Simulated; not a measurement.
Reactions of `CC[Se]BF`.

Program: an electronic-structure code. Geometries: PBE0-D4/def2-TZVP. ΔE: electronic, gas phase. CCSD(T)/CBS is the MP2 limit (def2-TZVPP, def2-QZVPP) plus CCSD(T) − MP2 in def2-TZVPP, frozen cores. This one scheme is used for every species. DFT in def2-TZVPP. For Ga, Ge, Se outer-core shells are correlated without core-valence functions, which leaves a few kJ/mol of doubt a bond. Scalar relativity is left out up to krypton. One conformer a species, not always the lowest.

```tsv
reaction	MP2/CBS(def2) (kJ/mol)	PBE0-D4 (kJ/mol)	B2PLYP (kJ/mol)	ωB97X-V (kJ/mol)
`CC[Se]BF` + `[SiH3][O][GeH3]` → `CC[Se][SiH3]` + `FB[O][GeH3]`	-36	-44	-37	-38
`CC[Se]BF` + `C[SiH2]C(=N)N` → `CC[Se][SiH2]C` + `N=C(N)BF`	-12	-10	-8	-9
`CC[Se]BF` + H–F → `FBF` + `CC[SeH]`	-73	-79	-91	-89
`CC[Se]BF` + `CCO` → `OCBF` + `CC[Se]C`	90	88	86	84
`CC[Se]BF` + `C#C[SeH]` → `C#C[Se]BF` + `CC[SeH]`	7	7	6	7
`CC[Se]BF` + `[OH][GaH][SH]` → `C[O][GaH][SH]` + `C[Se]BF`	73	62	60	60
```

Problem. Give the CCSD(T)/CBS values in the same order. (Estimate.)

Solution. Computed: -36, -11, -78, 88, 7, 67 kJ/mol.

Largest T1 diagnostic: 0.014, for `N=C(N)BF`.

Wall times of runs on species here: PBE0-D4/def2-TZVP vibrational analysis (14 runs), 1.2 s to 3.2 min each. They ran on 2 to 4 threads of various AMD EPYC, Arm Neoverse and Intel Xeon processors (where recorded). Some shared hosts; development build.
